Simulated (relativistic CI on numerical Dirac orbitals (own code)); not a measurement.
# Ts39+: sensitivity of the levels to the model

Base calculation: Dirac-Coulomb-Breit CI, orbitals from a KLI potential per configuration, QED by a radiative potential, unscaled Slater integrals.

CI space (outside the closed core [Kr] 4d10 4f14): 5s2.5p6.5d10, 5s2.5p6.5d9.5f, 5s2.5p6.5d9.6s, 5s2.5p6.5d9.5g, 5s2.5p5.5d10.5f, 5s2.5p6.5d9.6p, 5s2.5p5.5d10.5g, 5s.5p6.5d10.5f, 5s2.5p6.5d9.6d, 5s2.5p5.5d10.6s, 5s.5p6.5d10.5g, 5s2.5p6.5d9.6f, 5s2.5p6.5d9.7s, 5s2.5p5.5d10.6p, 5s2.5p6.5d9.7p, 5s2.5p6.5d9.6g, 5p6.5d10.5f2, 5p6.5d9.5f3, 5p6.5d9.5f2.6s, 5p6.5d9.5f2.5g, 5p5.5d10.5f3, 5p6.5d9.5f2.6p, 5p5.5d10.5f2.5g. Double excitations out of closed p, d and f shells are left out; levels of such configurations are missing from the list, as are those of other unlisted configurations, and high levels can miss mixing partners. These lack a partner that the ground configuration has and come out too high: 5s2.5p6.5d9.6d, 5s2.5p5.5d10.6s, 5s2.5p6.5d9.6f, 5s2.5p6.5d9.7s, 5s2.5p5.5d10.6p.

Variants: (1) configuration mixing switched off. Shifts of the energy above 5s2.5p6.5d10 1S_0, in cm⁻¹, for the lowest level and the first level of each name with at least 55 % of one term (blank where a level changes its place among those of its configuration and J or its character, or is not in the variant):

```tsv
Level	Base	Δ(1)
5s2.5p6.5d10 1S_0	0	0
5s2.5p6.5d9.5f 3P°_0	1766371	-2144
5s2.5p6.5d9.5f 3P°_1	1792101	-2064
5s2.5p6.5d9.5f 3F°_3	1844049	-1379
5s2.5p6.5d9.5f 3H°_6	1906088	+290
5s2.5p6.5d9.5f 3F°_4	1943005	-1304
5s2.5p6.5d9.5f 3G°_5	1956596	-1496
5s2.5p6.5d9.5f 3D°_1	2036014	-1295
5s2.5p6.5d9.5f 3H°_4	2202628	-826
5s2.5p6.5d9.6s 3D_3	2211038	-750
5s2.5p6.5d9.6s 1D_2	2224928	+406
5s2.5p6.5d9.5f 3G°_3	2256720	-1799
5s2.5p6.5d9.5f 1P°_1	2514433	+6538
5s2.5p6.5d9.6s 3D_1	2604813	-532
```

At this charge energies of transitions that change n are usually good to better than 1 %, and those within a shell (Δn = 0) to a few per cent.

Ionisation energy from the two ground configurations alone: base 1483.23 eV.

LS names give the leading component of a level, which can be under half, so a name can repeat, a term be missing and a line seem to break the LS rules.

Time and hardware: of two timed runs behind this, the shorter needed 6.2 s of wall time and the longer 6.3 s, on one thread of AMD EPYC 7R43 (Zen 3). The hosts were shared with other jobs.
